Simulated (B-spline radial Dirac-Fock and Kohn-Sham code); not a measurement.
**Radiative decay of the 3p3/2 hole in Ac**

System: atomic actinium, [Rn] 6d2 7s1 (an excited configuration).

Method: a relativistic independent-particle model: LDA orbitals of the hole state, radiative multipoles to third order, Auger rates from the Coulomb interaction with a continuum orbital, Dirac-Fock energies. Computed with a radial finite-basis atomic code.

| line | multipole | energy (eV) | rate (s⁻¹) | share (%) |
| --- | --- | --- | --- | --- |
| M3-M4 | E1 | 550.9 | 2.29e+11 | 0.133 |
| M3-M5 | E1 | 701.4 | 4.52e+12 | 2.62 |
| M3-N1 | E1 | 2646.5 | 2.60e+13 | 15.1 |
| M3-N2 | E2 | 2801.4 | 8.42e+10 | 0.0488 |
| M3-N3 | E2 | 2992.6 | 7.08e+10 | 0.0410 |
| M3-N4 | E1 | 3241.7 | 1.28e+13 | 7.39 |
| Mγ (M3-N5) | E1 | 3277.1 | 9.67e+13 | 56.0 |
| M3-N6 | E2 | 3605.9 | 2.14e+11 | 0.124 |
| M3-N7 | E2 | 3614.5 | 1.27e+12 | 0.735 |
| M3-O1 | E1 | 3643.9 | 6.41e+12 | 3.72 |
| M3-O4 | E1 | 3838.1 | 2.57e+12 | 1.49 |
| M3-O5 | E1 | 3844.3 | 1.98e+13 | 11.5 |
| M3-P1 | E1 | – | 1.30e+12 | 0.756 |
| M3-Q1 | E1 | 3923.5 | 9.44e+10 | 0.0547 |
| M3-P4 | E1 | 3924.8 | 4.62e+10 | 0.0268 |
| M3-P5 | E1 | 3925.0 | 3.46e+11 | 0.200 |

The listed lines hold 100.0 % of the radiative rate. A dash stands for an energy that rests on an unreliable hole state. The radiative width is 0.114 eV in the length form and 0.113 eV in the velocity form; the two differ because the transition energies are not eigenvalue differences of the potential that gave the orbitals.
